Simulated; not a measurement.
The same redistribution along the group B, Al, Ga.

Program: an electronic-structure code. Geometries: PBE0-D4/def2-TZVP. ΔE: electronic, gas phase. CCSD(T)/CBS is the MP2 limit (def2-TZVPP, def2-QZVPP) plus CCSD(T) − MP2 in def2-TZVPP, frozen cores. This one scheme is used for every species. For Ga outer-core shells are correlated without core-valence functions, which leaves a few kJ/mol of doubt a bond. Scalar relativity is left out up to krypton. One conformer a species, not always the lowest.

Question: Order these by ΔE at CCSD(T)/CBS, lowest first. (Best estimate.)
A. `C[O][AlH][SH]` + `FCO[SiH3]` → `C[O][Al]([F])[SH]` + `CO[SiH3]`
B. `COBS` + `FCO[SiH3]` → `COB(F)S` + `CO[SiH3]`
C. `C[O][GaH][SH]` + `FCO[SiH3]` → `C[O][Ga]([F])[SH]` + `CO[SiH3]`

Answer: A (-2.41 eV), B (-1.86 eV), C (-1.32 eV).

Largest T1 diagnostic: 0.014, for `C[O][GaH][SH]`.

Wall-clock times of runs on species here: PBE0-D4/def2-TZVP vibrational analysis (6 runs), 54 s to 2.3 min each. They ran on 2 to 4 threads of AMD EPYC 7R13 or Arm Neoverse V1 (where recorded), plus one NVIDIA H100 GPU for one of the runs. Some shared hosts and GPUs; development build.
